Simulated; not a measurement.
Reactions of `N[SiH](F)S[SiH](N)Cl`.

Computed with an electronic-structure code on PBE0-D4/def2-TZVP structures; ΔE is electronic, products minus reactants. CCSD(T)/CBS adds triple-zeta CCSD(T) − MP2 to the extrapolated MP2 energy (def2 sets, frozen cores). This one scheme is used for every species, atoms too. No spin–orbit coupling; open shells (•) take unrestricted orbitals. Spin–orbit coupling would lower the free atoms: a little for Cl, F, S, Si. def2 core potentials past Kr. For Sb outer-core shells are correlated without core-valence functions, so the limit isn't a true one: a few kJ/mol of doubt a bond, and 10 to 20 or more in all where bonds break to atoms. One conformer a species, not always the lowest.

**Question.** Order these by ΔE at CCSD(T)/CBS, lowest first. (An estimate is asked.)
A. `N[Si@H](F)S[Si@@H](N)Cl` + H₂ → `N[SiH2]S[SiH](N)Cl` + H–F
B. `N[Si@H](F)S[Si@@H](N)Cl` → `N[Si]Cl` + `N[SiH](F)S`
C. `N[Si@H](F)S[Si@@H](N)Cl` → Cl• + F• + 6 H• + 2 N• + S• + 2 Si•
D. `N[Si@H](F)S[Si@@H](N)Cl` + `[OH][SbH2]` → `N[SiH](F)[O][SbH2]` + `N[SiH](S)Cl`
E. `N[Si@H](F)S[Si@@H](N)Cl` + `F[SiH3]` → `N[SiH](F)[SiH2]F` + `N[SiH](S)Cl`
F. `N[Si@H](F)S[Si@@H](N)Cl` + CH₃SH → `CS[SiH](N)Cl` + `N[SiH](F)S`
G. `N[Si@H](F)S[Si@@H](N)Cl` + `CBO` → `N[SiH](Cl)BO` + `CS[SiH](N)F`
H. `N[Si@H](F)S[Si@@H](N)Cl` → `N[Si]F` + `N[SiH](S)Cl`

**Answer.** D (-16.0 kcal/mol), F (+0.2 kcal/mol), E (+21.1 kcal/mol), A (+30.0 kcal/mol), G (+37.1 kcal/mol), B (+46.0 kcal/mol), H (+48.5 kcal/mol), C (+1111.1 kcal/mol).

Largest T1 diagnostic: 0.014, for `[OH][SbH2]`.

Wall times of runs on species here (2 to 13 atoms): PBE0-D4/def2-TZVP vibrational analysis (12 runs), 0.15 s to 3.2 min each on 2 to 4 threads; PBE0-D4/def2-TZVP relaxation (17 runs), 0.15 s to 2.6 min each on 2 to 4 threads, plus one NVIDIA H100 GPU for 2 of the runs. They ran on various AMD EPYC, Arm Neoverse and Intel Xeon processors (where recorded). Some hosts and some GPUs were shared, so the times are rough. The program was a development build.
